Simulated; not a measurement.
Values are calculated unless marked as measured or tabulated.
Species: the francium ion Fr6+. Configuration: [Hg] 6p1.

Code: a radial shooting solver on a logarithmic mesh with Libxc functionals. Model: Dirac Kohn-Sham, exchange-only PBE, spin-unpolarised, spherical densities, finite nucleus; open shells fill j = l - 1/2 first; Fermi nuclear charge, rms radius 5.6951 fm.

Energy parts (hartree):
total: -24305.4102
kinetic: 28941.9746
electron-nucleus: -61833.3284
Hartree: 9011.4595
exchange: -425.5159

Orbitals (lengths in bohr, moments of r in powers of bohr; <r^-3> diverges for s and p1/2; r(max) is where P^2 peaks; r(90%) holds 90 % of the orbital's charge):
orbital	occ.	eigenvalue (hartree)	<1/r>	<r^-3>	r(90%)	r(max)
1s1/2	2	-3717.925	111.3	-	0.0273	0.008954
2s1/2	2	-681.5411	27.82	-	0.0969	0.05277
2p1/2	2	-656.5101	27.79	-	0.0843	0.03815
2p3/2	4	-549.6075	21.36	28880	0.0969	0.04646
3s1/2	2	-169.9218	10.17	-	0.236	0.1486
3p1/2	2	-158.4633	10.09	-	0.227	0.1380
3p3/2	4	-134.2071	8.398	6991	0.251	0.1546
3d3/2	4	-115.5234	8.301	1236	0.226	0.1195
3d5/2	6	-110.4674	7.941	980.8	0.233	0.1239
4s1/2	2	-42.93693	4.345	-	0.502	0.3322
4p1/2	2	-37.84867	4.237	-	0.507	0.3287
4p3/2	4	-31.71063	3.655	1782	0.557	0.3617
4d3/2	4	-23.45671	3.467	291.2	0.572	0.3508
4d5/2	6	-22.31425	3.341	225.3	0.587	0.3606
4f5/2	6	-11.52316	3.045	52.96	0.617	0.3120
4f7/2	8	-11.24285	2.997	49.89	0.626	0.3164
5s1/2	2	-10.51740	1.876	-	1.06	0.7047
5p1/2	2	-8.64319	1.762	-	1.13	0.7306
5p3/2	4	-7.32035	1.550	381.6	1.24	0.8035
5d3/2	4	-4.59644	1.316	48.64	1.47	0.8906
5d5/2	6	-4.40900	1.271	37.13	1.51	0.9160
6s1/2	2	-3.24107	0.8058	-	2.30	1.527
6p1/2	1	-2.69490	0.7259	-	2.55	1.666
6p3/2	0	-2.44467	0.6561	73.29	2.77	1.830

The highest occupied level is 6p1/2 at -73.332 eV. The density falls to 0.001 e/bohr^3 at r = 3.11 bohr. The electron density at the nucleus is 4.087e+06 e/bohr^3. Summed over all electrons, <r^2> = 33.59 bohr^2, which gives a Langevin (diamagnetic) susceptibility term of -26.6 x 10^-6 cm^3/mol.

Cost: the calculation behind this needed 0.18 s of wall time on one thread (processor not recorded).
